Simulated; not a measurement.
Ideal-gas functions of CH₅ClGeSi, SMILES `Cl[CH]1[SiH2][GeH2]1` at 800 K and 1 bar, from a frequency run at PBE0-D4/def2-TZVP.

Molar mass 153.2 g/mol, point group C1 (symmetry number 1), electronic degeneracy 1, moments of inertia 128.825, 284.822, 385.961 u Å². Harmonic wavenumbers (cm⁻¹, unscaled): 119, 170, 305, 375, 405, 454, 494, 575, 604, 676, 715, 826, 860, 900, 911, 1175, 2168, 2195, 2231, 2267, 3142.

Use S(trans) = R[1.5 ln M + 2.5 ln T − 1.1517]; rotational temperatures θ = 24.2544 K / I; S(rot) = R[ln(√π/σ · √(T³/θAθBθC)) + 1.5]; for each mode x = 1.438777 ν̃/T, S = R[x/(eˣ − 1) − ln(1 − e⁻ˣ)] and H = RT x/(eˣ − 1); 1 cm⁻¹ = 0.0119627 kJ/mol; R = 8.31446 J/(mol·K).

Problem. By hand: the entropy, in J/(mol·K).

Solution. Translation 192.1. Rotation: θ = 0.1883, 0.0852, 0.0628 K, giving 129.3. Vibration, mode by mode: 21.15, 18.20, 13.41, 11.75, 11.13, 10.23, 9.57, 8.40, 8.02, 7.18, 6.77, 5.75, 5.47, 5.16, 5.08, 3.49, 0.84, 0.81, 0.77, 0.73, 0.19, in all 154.1. Electronic 0.0. Sum 475.5 J/(mol·K).

Problem. By hand: H − E and G − E in kJ/mol, counted from the electronic energy.

Solution. Zero-point energy ½ × 21567 × 0.0119627 = 129.0; thermal vibration 63.4; translation, rotation and pV give 4 RT = 26.6. H − E = 219.0 kJ/mol, and G − E = 219.0 − 800 × 475.5/1000 = -161.4 kJ/mol.

Vibration gives 32 % of the entropy, 21.1 J/(mol·K) of it from the mode under 150 cm⁻¹: soft modes count most, and the harmonic formula is weakest for them. The sum counts one conformer and one mirror image; others add a mixing term.

Wall times of runs on this molecule (9 atoms): PBE0-D4/def2-TZVP relaxation, 20 s; PBE0-D4/def2-TZVP vibrational analysis, 1.7 min. They ran on 4 threads of Arm Neoverse V2. The hosts were shared, and the program was a development build.
